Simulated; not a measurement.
Values are calculated unless marked as measured or tabulated.
Exchange energies: the exact (Fock) value of the Kohn-Sham orbitals and density-functional approximations, as 100 (|E| - |E exact|)/|E exact|, negative where the magnitude is too small. Species: Lr+ [Rn] 5f14 7s2; Yb [Xe] 4f14 6s2; Be [He] 2s2; Es26+ [Xe] 4f14 5d5; Sb [Kr] 4d10 5s2 5p3. Code: a radial shooting solver on a logarithmic mesh with Libxc functionals. Model: non-relativistic Kohn-Sham, exchange-only LDA, spin-polarised, spherical densities, point nucleus. Every spin shell is full or empty, so the densities are truly spherical. Functionals are evaluated on that one density, not self-consistently.

| functional | Lr+ | Yb | Be | Es26+ | Sb |
|---|---|---|---|---|---|
| exact (hartree) | -519.408 | -275.620 | -2.62267 | -460.411 | -163.596 |
| LDA | -3.35 | -3.78 | -13.15 | -3.67 | -4.81 |
| PBE | -0.29 | -0.06 | -0.95 | -0.40 | -0.42 |
| revPBE | -0.22 | +0.03 | +0.33 | -0.31 | -0.29 |
| PW91 | +0.07 | +0.34 | -0.61 | -0.03 | 0.00 |
| WC | -0.52 | -0.38 | -3.07 | -0.66 | -0.85 |
| revTPSS | -0.85 | -0.64 | +0.31 | -0.95 | -0.92 |
| SCAN | +0.01 | +0.30 | -0.17 | -0.02 | +0.17 |
| MVS | +0.04 | +0.25 | -0.32 | 0.00 | +0.07 |

Cost: 5 timed runs behind this took 0.12 to 0.5 s of wall time each (median 0.36 s), on one thread (processor not recorded).
